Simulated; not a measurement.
Problem. These are the eigenvalues of the occupied orbitals of an atom or ion with whole-number occupations (Ry). Method: Dirac Kohn-Sham, PBE, spin-unpolarised, spherical densities, finite nucleus; Fermi nuclear charge, rms radius of each element as measured or else 0.836 A^(1/3) + 0.57 fm; computed with a radial shooting solver on a logarithmic mesh with Libxc functionals.

orbital  eigenvalue
1s1/2     -7864.670
2s1/2     -1465.071
2p1/2     -1413.017
2p3/2     -1174.146
3s1/2     -378.5218
3p1/2     -354.6250
3p3/2     -300.0628
3d3/2     -261.3369
3d5/2     -250.0743
4s1/2     -107.1136
4p1/2     -96.40500
4p3/2     -82.38981
4d3/2     -65.08161
4d5/2     -62.47585
4f5/2     -39.79270
4f7/2     -39.13222
5s1/2     -35.94796
5p1/2     -31.81828
5p3/2     -28.45061
5d3/2     -22.20063
5d5/2     -21.65582

Which element is it, and in what charge state? The configuration may be excited.

Solution. Z = 89, actinium, charge +14: Ac14+ in [Kr] 4d10 4f14 5s2 5p(1/2: 2, 3/2: 3) 5d(3/2: 4, 5/2: 4). The list shows which subshells hold electrons but not how many an open one holds; the 1s level, -3932.3 hartree, gives Z - s = 88.7 by -(Z - s)^2/2, which with screening and relativity narrows Z to a few neighbours, and the depths of the outer levels then fix element, charge and occupations together.

The calculation behind this needed 0.17 s of wall time on one thread (processor not recorded).
